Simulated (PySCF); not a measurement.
F2H, charge -1, multiplicity 1. Atoms are numbered in the order given.

```xyz
3

F      0.0000     0.0000     1.1504
H      0.0000     0.0000     0.0000
F      0.0000     0.0000    -1.1504
```
Charge -1, spin multiplicity 1.

Coordinates come from a B3LYP-D3(BJ)/def2-TZVPD optimisation.

Method: ωB97X/def2-TZVPD in PySCF.

Mulliken values depend strongly on the basis, most of all with diffuse functions as here. Atomic charges (e):

```json
[
 {"atom": "F1", "meta-Löwdin": "-0.70", "Mulliken": "-0.70", "IAO": "-0.71"},
 {"atom": "H2", "meta-Löwdin": "0.40", "Mulliken": "0.40", "IAO": "0.41"},
 {"atom": "F3", "meta-Löwdin": "-0.70", "Mulliken": "-0.70", "IAO": "-0.71"}
]
```
